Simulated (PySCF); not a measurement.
Gas-phase reaction: 6 CHF + C2F6 = 3 C2HF3 + CH3CF3

Method: PySCF energies plus ideal-gas RRHO corrections (1 bar). † marks an energy on the PBE0/def2-TZVP geometry and frequencies; other levels use their own. MP2 freezes the core. 6-31G* has spherical d functions here. All species are closed-shell singlets. B3LYP is the form with VWN-RPA correlation. CHF: computed as isolated molecules; such fragments, hydroxides, amides, oligomers or adducts are transient or little studied in the gas. MP2 isn't extrapolated to the basis-set limit.

MP2/def2-TZVPP† gives ΔH°(298 K) = -1887 kJ.

Task: What do ωB97M-V/def2-TZVP†, B3LYP/6-31G*, PBE0/def2-SVP† give?

Result: ωB97M-V/def2-TZVP†: -1773 kJ; B3LYP/6-31G*: -1826 kJ; PBE0/def2-SVP†: -1960 kJ. For scale, ΔH°(298 K) is -1887 kJ at this level, -1773 kJ at ωB97M-V/def2-TZVP†, and runs from -2149 to -1556 kJ over the 19 levels computed.
